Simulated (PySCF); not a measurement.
A species of formula C6H16OSi2 has this rotational fingerprint, computed with PBE0-D3(BJ)/def2-SVP geometry optimisation, gas phase (PySCF 2.14.0):

| Item | Value |
| --- | --- |
| Rotational constants | A = 2264, B = 596.3, C = 589.6 MHz |
| Dipole components | \|μa\| = 0.85 D, \|μb\| = 0.65 D, \|μc\| = 0.00 D |
| Inertial defect | -213.62 u·Å² |
| κ | -0.99 |

**Question.** Which structure is it? (One computed conformer of each.)
A. `[CH3:1][CH:2]([CH3:3])[Si@@H:4]1[CH2:5][CH2:6][Si@H:7]([CH3:8])[O:9]1` with C1–C2–Si4–C5 170°, C2–Si4–C5–C6 -144°, Si4–C5–C6–Si7 34°, C5–C6–Si7–C8 88°, C6–Si7–O9–Si4 12°
B. `[CH3:1][CH2:2][Si:3]([CH3:4])([CH3:5])[O:6][SiH:7]1[CH2:8][CH2:9]1` with C1–C2–Si3–C4 -64°, C2–Si3–O6–Si7 166°, Si3–O6–Si7–C8 14°

**Answer.** B. It is CC[Si](C)(C)O[SiH]1CC1, a near-prolate asymmetric top, point group C1. The candidates at the same level (rigid rotor, commonest isotopes):

```json
{"SMILES": "CC[Si](C)(C)O[SiH]1CC1", "A (MHz)": "2264", "B (MHz)": "596.3", "C (MHz)": "589.6", "μa (D)": "0.85", "μb (D)": "0.65", "μc (D)": "0.00", "Δ (u·Å²)": "-213.62", "point group": "C1", "rotor": "near-prolate asymmetric top"}
{"SMILES": "CC(C)[Si@@H]1CC[Si@H](C)O1", "A (MHz)": "2003", "B (MHz)": "719.4", "C (MHz)": "628.3", "μa (D)": "0.09", "μb (D)": "0.92", "μc (D)": "1.50", "Δ (u·Å²)": "-150.52", "point group": "C1", "rotor": "asymmetric top"}
```

`CC(C)[Si@@H]1CC[Si@H](C)O1` has B 21 % too high. No structure here is proved a minimum.

Run times: of two timed runs behind this (PBE0-D3(BJ)/def2-SVP geometry optimisation; inputs of 25 atoms), the shorter took 3.5 min of wall time and the longer 4.9 min, on one thread (processor not recorded).
